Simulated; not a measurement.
Th62+, configuration [Ar] 3d10. Method: scalar-relativistic Kohn-Sham, BLYP, spin-polarised, spherical densities, point nucleus; computed with a radial shooting solver on a logarithmic mesh with Libxc functionals.

Local quantities along the radius. ELF = 1/(1 + alpha^2) is the electron localisation function; alpha = (tau - tau_W)/tau_unif compares the Pauli kinetic energy density with that of the uniform gas (summed over spins). tau is taken from the large components.

```
   r/bohr * ELF (the largest magnitude, 1, reaches the edge; | marks zero)
0.0005558 |                                                      *
0.0006167 |                                                      *
0.0006898 |                                                      *
0.0007654 |                                                      *
0.0008561 |                                                      *
0.0009499 |                                                      *
 0.001063 |                                                      *
 0.001179 |                                                      *
 0.001319 |                                                      *
 0.001463 |                                                      *
 0.001637 |                                                      *
 0.001816 |                                                      *
 0.002031 |                                                      *
 0.002254 |                                                      *
 0.002521 |                                                      *
 0.002797 |                                                      *
 0.003129 |                                                      *
 0.003472 |                                                      *
 0.003883 |                                                      *
 0.004309 |                                                      *
 0.004819 |                                                      *
 0.005348 |                                                      *
 0.005981 |                                                     *
 0.006637 |                                                     *
 0.007423 |                                                    *
 0.008237 |                                                   *
 0.009213 |                                                  *
  0.01022 |                                               *
  0.01143 |                                          *
  0.01269 |                                     *
  0.01419 |                              *
  0.01575 |                        *
  0.01761 |                   *
  0.01954 |                 *
  0.02186 |                  *
  0.02426 |                    *
  0.02713 |                         *
   0.0301 |                              *
  0.03367 |                                   *
  0.03736 |                                       *
  0.04179 |                                        *
  0.04637 |                                        *
  0.05186 |                                     *
  0.05755 |                                 *
  0.06437 |                          *
  0.07142 |                    *
  0.07989 |                  *
  0.08864 |                   *
  0.09915 |                         *
     0.11 |                               *
   0.1231 |                                      *
   0.1365 |                                         *
   0.1527 |                                           *
   0.1695 |                                           *
   0.1895 |                                         *
   0.2103 |                                    *
   0.2352 |                             *
    0.261 |                   *
    0.292 |        *
    0.324 |  *
   0.3624 |*
   0.4021 *
   0.4497 *
    0.499 *
```

On this mesh the ELF has minima near r = 0.020, 0.080 bohr, which separate the shells, and maxima near 0.042 (0.75), 0.15 (0.79).

Run time: the run behind this took 0.15 s of wall time on one thread of Arm Neoverse V2. The host was shared with other jobs, which can slow a run.
